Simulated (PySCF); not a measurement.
Can point charges reproduce the dipole moment of InH2(NCO) (`[H][In]([H])[N]=C=O`)?

Coordinates (PBE0-D3(BJ)/def2-SVP, Å) and charges (e) from the PBE0/pcSseg-1 (def2-TZVP on In) density (PySCF):

```json
{"atom": "In1", "x": "0.694", "y": "1.219", "z": "0.003", "Mulliken": "+0.6116", "ESP-fitted": "+0.8556"}
{"atom": "H2", "x": "2.388", "y": "0.982", "z": "0.051", "Mulliken": "-0.0667", "ESP-fitted": "-0.2097"}
{"atom": "H3", "x": "-0.349", "y": "2.574", "z": "-0.033", "Mulliken": "-0.0666", "ESP-fitted": "-0.2099"}
{"atom": "N4", "x": "-0.334", "y": "-0.550", "z": "-0.022", "Mulliken": "-0.6795", "ESP-fitted": "-0.5694"}
{"atom": "C5", "x": "-0.915", "y": "-1.599", "z": "-0.006", "Mulliken": "+0.5750", "ESP-fitted": "+0.5297"}
{"atom": "O6", "x": "-1.484", "y": "-2.626", "z": "0.007", "Mulliken": "-0.3737", "ESP-fitted": "-0.3964"}
```

Form Σ q r in debye for every column and set it beside the full dipole.

The full density gives (2.15, 3.76, 0.02) D, 4.33 D in size; dipole vectors point from the negative to the positive end.

```
    scheme    μx    μy    μz  size (D)  share of the full size (%)  angle to the full dipole (°)
  Mulliken  2.62  4.54  0.04      5.24                         121                             0
ESP-fitted  2.21  3.86  0.02      4.45                         103                             0
```

Which set comes closest?

Length of the difference vector: ESP-fitted 0.13 D, Mulliken 0.91 D. Closest: ESP-fitted. The schemes that divide the density aren't constrained to reproduce the dipole.

With the origin at the mean of the coordinates, (0.000, 0.000, 0.000) Å, which are the largest single terms, by size, of the Mulliken dipole along the direction of the full one?

O6 +5.41, C5 -5.09, In1 +4.12, N4 +2.10, H3 -0.66 D; all 6 atoms together +5.24 D. The single terms depend on the origin, their sum doesn't.

Give the size of the full dipole in other units.

4.33 D = 1.703 au = 0.901 e·Å = 14.44 × 10⁻³⁰ C·m.

Isolated species at its PBE0-D3(BJ)/def2-SVP geometry, gas phase. Atoms past krypton carry effective core potentials; spin–orbit coupling is left out.

Timing: the PBE0/pcSseg-1 In:def2-TZVP NMR shielding run behind this (6 atoms in its input) needed 6.5 s (wall time) on one thread (processor not recorded).
